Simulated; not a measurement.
Starting geometry of a relaxation: C3H2S3 (intended: SMILES S=c1sccs1), H7 moved onto S1.

```xyz
8

S      2.1686    -0.1122     0.5725
C      0.7773    -0.1127     0.2415
S     -0.1576    -1.4654    -0.1088
C     -1.7075    -0.8096    -0.4154
C     -1.7375     0.5826    -0.2909
S     -0.2160     1.2394     0.1331
H      3.4992    -0.5007     0.3141
H     -2.6265     1.1786    -0.4460
```
Charge 0, spin multiplicity 1.

Calculation: B3LYP (VWN5)-D3(BJ)/def2-TZVP, restricted.

After 14 energy evaluations the energy has fallen by 4.23 eV and it keeps the bonding that the shown geometry already has, which is not the intended one. The end point (Cs): minimum.

Final geometry:
Bonds (Å): S1–C2 1.739, S1–H7 1.346, C2–S3 1.728, C2–S6 1.677, S3–C4 1.685, C4–C5 1.351, C5–S6 1.780, C5–H8 1.082; angles (°): C2–S1–H7 95.6, S1–C2–S3 126.7, S1–C2–S6 121.2, S3–C2–S6 112.0, C2–S3–C4 101.8, S3–C4–C5 111.4, C4–C5–S6 118.8, C4–C5–H8 127.8, S6–C5–H8 113.4, C2–S6–C5 95.9.

Another start of this set ends 2.05 eV lower at this level (the intended structure, SMILES S=c1sccs1; C2v). Bonds are judged by distance (1.2 times the sum of covalent radii, 1.32 for bridging hydrogen, 1.5 where pieces are held stiffly; atoms across a flat four-ring of two O, N, S or halogen bridges, and doubly bridged s-block atoms, are not joined).
